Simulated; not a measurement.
`COBF` + `[GaH2][SeH]` → `C[Se][GaH2]` + `OBF`  (substitution at a C–O bond)

Calculated with an electronic-structure code (gas phase, PBE0-D4/def2-TZVP geometries, no zero-point term in ΔE). CBS: MP2 limit from def2 TZ/QZ plus the TZ coupled-cluster correction, frozen cores. This one scheme is used for every species. Functionals use def2-TZVPP. For Ga, Se outer-core shells are correlated without core-valence functions, which leaves a few kJ/mol of doubt a bond. Scalar relativity is left out up to krypton. Each species was taken in one conformer, which may not be the lowest.

| level | ΔE (kJ/mol) | difference from CCSD(T)/CBS |
| --- | --- | --- |
| LDA (SPW92) | -38.5 | 8.4 |
| PBE-D4 | -45.2 | 1.7 |
| B97M-V | -39.9 | 7.0 |
| PBE0-D4 | -43.7 | 3.2 |
| r2SCANh-D4 | -42.3 | 4.6 |
| r2SCAN0-D4 | -42.1 | 4.8 |
| ωB97X-V | -38.2 | 8.7 |
| PBE | -42.7 | 4.2 |
| BLYP | -37.5 | 9.4 |
| PBE0 | -41.6 | 5.3 |
| r2SCAN0 | -41.5 | 5.4 |
| CAM-B3LYP | -33.4 | 13.5 |
| RPA@PBE/def2-TZVPP | -39.9 | 7.0 |
| SCS-MP2/def2-QZVPP | -47.1 | -0.2 |
| HF/CBS(def2) | -27.5 | 19.4 |
| CCSD/CBS(def2) | -44.4 | 2.5 |
| CCSD(T)/CBS | -46.9 | 0 |

Largest T1 diagnostic among the species: 0.013.

In def2-TZVPP, CCSD(T) changes the Hartree–Fock value by −16.1 kJ/mol (the triples alone add −2.5 kJ/mol) and MP2 changes it by −23.8 kJ/mol. At CCSD(T), def2-SVP lies +19.9 kJ/mol from the extrapolated value and def2-TZVPP +2.5 kJ/mol.

CCSD(T)/CBS has its own doubt, a few kJ/mol and more with outer-core shells, so smaller differences from it don't rank the levels.

Wall times of runs on species here (5 to 8 atoms): PBE-D4/def2-TZVPP single point (4 runs), 1.6 to 2.2 s each on 2 to 4 threads; r2SCAN0-D4/def2-TZVPP single point (4 runs), 2.7 to 4 s each on 2 to 4 threads; PBE0-D4/def2-TZVP relaxation (4 runs), 12 to 37 s each on 2 to 4 threads; CCSD(T)/def2-QZVPP single point, 80 s on 2 threads. The processor was Arm Neoverse V1 (where recorded). Some hosts were shared, so the times are rough. The program was a development build.
